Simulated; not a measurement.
Results at the PBE0-D4/def2-TZVP geometry: LUMO energy (ωB97M-V/def2-TZVPP) 2.74 eV; HOMO energy (B3LYP/def2-TZVPP) -9.04 eV; ideal-gas entropy at 298 K and 1 bar (rigid rotor, harmonic PBE0-D4/def2-TZVP) 329 J/(mol·K).

(1) Which molecule gave them?
A. `F/C(=C/C(F)F)C(F)F`
B. `C=C(F)CF`
C. `FC(F)(F)C(F)(F)F`
D. `FC1CC(F)(F)C1`

Results:

(1) D. The others give `F/C(=C/C(F)F)C(F)F`: 1.06, -8.49, 399; `C=C(F)CF`: 2.38, -7.47, 303; `FC(F)(F)C(F)(F)F`: 4.31, -11.13, 332.

B3LYP here is the variant with VWN-RPA as its local correlation; programs differ in this.

Wall times of runs on species here: PBE0-D4/def2-TZVP vibrational analysis (4 runs), 53 s to 4.2 min each. They ran on 2 to 4 threads of AMD EPYC 7R13 or Intel Xeon Platinum 8259CL (where recorded), plus one NVIDIA H100 GPU for 2 of the runs. Some shared hosts and GPUs; development build.
